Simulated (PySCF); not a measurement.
## How the method moves the HOMO and LUMO of `O=C1C=CC[SiH2]1`

C₄H₆OSi.
Geometry (PBE0-D3(BJ)/def2-SVP, Å), atoms numbered from 1 in this order:
```xyz
12
C4H6OSi angstrom
O      2.2156    1.5210   -0.4615
C      1.2080    0.8831   -0.2574
C     -0.1387    1.4678   -0.0513
C     -1.1459    0.6038    0.1794
C     -0.8969   -0.8819    0.2195
Si     0.9620   -1.0432   -0.1315
H     -0.2693    2.5535   -0.0862
H     -2.1666    0.9688    0.3447
H     -1.5276   -1.3987   -0.5236
H     -1.1927   -1.2935    1.1997
H      1.2644   -1.7357   -1.4178
H      1.7384   -1.6667    0.9784
```

Basis pcSseg-1 throughout (PySCF), one geometry. Geometry: PBE0-D3(BJ)/def2-SVP; no solvent, vibrations or thermal averaging.

Task: How do the orbital energies, the gap and the dipole change with the method?

Result: 
| method | kind | HOMO (eV) | LUMO (eV) | gap (eV) | μ (D) | SCF cycles |
| --- | --- | --- | --- | --- | --- | --- |
| BLYP | GGA | -5.04 | -2.60 | 2.44 | 3.62 | 17 |
| OPBE | GGA | -5.14 | -2.72 | 2.42 | 3.59 | 17 |
| PBE | GGA | -5.17 | -2.79 | 2.39 | 3.62 | 17 |
| B97-D | GGA | -5.18 | -2.69 | 2.50 | 3.68 | 17 |
| BP86 | GGA | -5.30 | -2.89 | 2.41 | 3.67 | 16 |
| KT3 | GGA | -5.32 | -2.71 | 2.61 | 3.57 | 17 |
| LDA | LDA | -5.33 | -3.03 | 2.31 | 3.76 | 16 |
| KT2 | GGA | -5.35 | -2.74 | 2.61 | 3.62 | 17 |
| B97-2 | global hybrid | -6.37 | -1.87 | 4.51 | 3.81 | 14 |
| B3LYP | global hybrid | -6.39 | -1.99 | 4.39 | 3.79 | 14 |
| PBE0 | global hybrid | -6.64 | -1.81 | 4.83 | 3.81 | 15 |
| mPW1PW91 | global hybrid | -6.68 | -1.83 | 4.85 | 3.83 | 14 |
| CAM-B3LYP | range-separated hybrid | -8.01 | -0.61 | 7.40 | 3.84 | 14 |
| BHandHLYP | global hybrid | -8.02 | -0.64 | 7.38 | 4.01 | 13 |
| wB97X-D | range-separated hybrid | -8.52 | -0.03 | 8.50 | 3.87 | 14 |
| LC-wPBE | range-separated hybrid | -9.32 | 0.48 | 9.79 | 3.82 | 15 |
| HF | Hartree–Fock | -10.20 | 2.17 | 12.36 | 4.32 | 11 |

The HOMO spans 5.15 eV, from BLYP down to HF, and the gap runs from 2.31 eV (LDA) to 12.36 eV (HF). Over the methods BLYP (0 %), OPBE (0 %), PBE (0 %), B97-D (0 %), BP86 (0 %), KT3 (0 %), LDA (0 %), KT2 (0 %), B97-2 (21 %), B3LYP (20 %), PBE0 (25 %), mPW1PW91 (25 %), BHandHLYP (50 %), HF (100 %), a straight line through the gap against the share of exact exchange rises by 0.99 eV for each 10 % (correlation coefficient 1.000). The dipole ranges from 3.57 D (KT3) to 4.32 D (HF). This basis has no diffuse functions.

Cost: 14 timed runs behind this (inputs of 12 atoms) took 4.9 to 21 s of wall time each (median 14 s), on one thread of Arm Neoverse V1. Among them: HF/pcSseg-1 NMR shielding, 4.9 s; mPW1PW91/pcSseg-1 NMR shielding, 9.4 s; wB97X-D/pcSseg-1 NMR shielding, 13 s; BP86/pcSseg-1 NMR shielding, 17 s; PBE/pcSseg-1 NMR shielding, 17 s; LC-wPBE/pcSseg-1 NMR shielding, 21 s. This isn't a like-for-like benchmark. The hosts were shared with other jobs.
